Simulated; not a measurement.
Trial structure: NbC, multiplicity 4.

```xyz
2

Nb     0.0329     0.0352    -1.2115
C     -0.0329    -0.0352     1.2115
```
Charge 0, spin multiplicity 4.

Question: Describe the outcome of relaxing it with PBE/def2-TZVP with def2 ECPs, unrestricted.

Answer: After 7 energy evaluations the energy has fallen by 58.7 kcal/mol and the intended bonds are there. The end point (C∞v): minimum.

Final geometry:
```xyz
2

Nb     0.0239     0.0256    -0.8802
C     -0.0239    -0.0256     0.8802
```

At this level the state lies 5.22 kcal/mol above the end found at multiplicity 2, a state with doubts of its own. At the end point <S²> = 3.77. Spin–orbit coupling is left out, which matters for heavy atoms. Bonds are judged by distance (1.2 times the sum of covalent radii, 1.32 for bridging hydrogen, 1.5 where pieces are held stiffly; atoms across a flat four-ring of two O, N, S or halogen bridges, and doubly bridged s-block atoms, are not joined).
